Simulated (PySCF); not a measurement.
Give a GFN2-xTB geometry of `C=C[C@]1(C)CCO1`.

```xyz
17
C6H10O angstrom
C      2.1323   -0.8364    0.5646
C      0.9409   -1.0801    0.0550
C     -0.2185   -0.1312    0.1383
C     -1.3840   -0.7699    0.8868
C     -0.5917    0.5218   -1.2112
C     -0.1638    1.8257   -0.5392
O      0.1329    1.1569    0.6839
H      2.3240    0.0847    1.0887
H      2.9447   -1.5379    0.4839
H      0.7217   -1.9976   -0.4756
H     -2.2010   -0.0582    0.9789
H     -1.0617   -1.0611    1.8833
H     -1.7310   -1.6504    0.3514
H     -1.6455    0.4586   -1.4699
H      0.0195    0.2112   -2.0547
H      0.7250    2.3010   -0.9647
H     -0.9505    2.5748   -0.4092
```

Orientation and origin are arbitrary. Atoms count from 1 in this order. The C–C distances run from 1.319 Å (C1=C2, drawn double) to 1.545 Å (C3–C5, drawn single), a spread of 0.226 Å. The 4-membered ring C3–C5–C6–O7 has internal angles of 84.8° to 92.5°; it is planar, 0.01 Å rms from its mean plane, widest ring torsion 1°. Of the pairs four or more bonds apart, O7···H8 is among the closest relative to their van der Waals radii: 2.47 Å, 91 % of the sum of Bondi's values.

Bonds between heavy atoms (Å): C1=C2 1.319, C2–C3 1.501, C3–C4 1.525, C3–C5 1.545, C5–C6 1.528, C6–O7 1.425, C3–O7 1.442.

Computed geometry: GFN2-xTB, gas phase.

Point group: C1 (no symmetry element, even within 0.4 Å). GFN2-xTB frequencies: not computed here. The numbers are those of one conformer (C1–C2–C3–C4 -119°).

The PBE0/pcSseg-1 NMR shielding run behind this (17 atoms in its input) took 23 s (wall time) on one thread of Arm Neoverse V1, with a peak memory of 0.77 GiB. The host was shared with other jobs.
